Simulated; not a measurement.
Values are calculated unless marked as measured or tabulated.
The cobalt ion Co4+, 23 electrons, occupied as [Ar] 3d5.

Code: a radial shooting solver on a logarithmic mesh with Libxc functionals. Model: non-relativistic Kohn-Sham, TPSS, spin-polarised, spherical densities, point nucleus; open shells are filled with parallel spins first; meta-GGA in the generalised Kohn-Sham scheme.

Energy parts (eV):
| part | energy |
|---|---|
| total | -37515.809 |
| kinetic | 37490.396 |
| electron-nucleus | -87984.314 |
| Hartree | 14547.845 |
| exchange-correlation | -1569.736 |

Orbitals (lengths in bohr, moments of r in powers of bohr):
orbital	occ.	eigenvalue (eV)	<r^2>	<r>
1s down	1	-7592.522	0.004336	0.05687
1s up	1	-7592.512	0.004336	0.05687
2s up	1	-949.9179	0.07887	0.2586
2s down	1	-946.9302	0.07851	0.2581
2p up	3	-831.3643	0.06292	0.2265
2p down	3	-828.9874	0.06257	0.2259
3s up	1	-163.6899	0.6754	0.7667
3s down	1	-156.8385	0.6838	0.7712
3p up	3	-127.8070	0.7342	0.7925
3p down	3	-120.9622	0.7497	0.8001
3d up	5	-68.6006	0.9244	0.8659
3d down	0	-61.9168	0.9991	0.8962

The highest occupied level is 3d up at -68.601 eV. Spin moment in Bohr magnetons: 5. The electron density at the nucleus is 1.338e+04 e/bohr^3. For comparison, the ionisation energy in NIST's Atomic Spectra Database is 79.5 eV (semi-empirical). In exact Kohn-Sham theory the highest level is minus the ionisation energy, but local and semilocal functionals leave it too shallow, through self-interaction and a potential that decays too fast; potentials with the right tail come closer. The spin density at the nucleus is -1.136 e/bohr^3 (1s -0.042, 2s -2.568, 3s 1.474), a Fermi contact field of -59.6 T. Summed over all electrons, <r^2> = 10.98 bohr^2, which gives a Langevin (diamagnetic) susceptibility term of -8.69 x 10^-6 cm^3/mol.

Time and hardware: the run behind this took 0.17 s on one thread (processor not recorded).
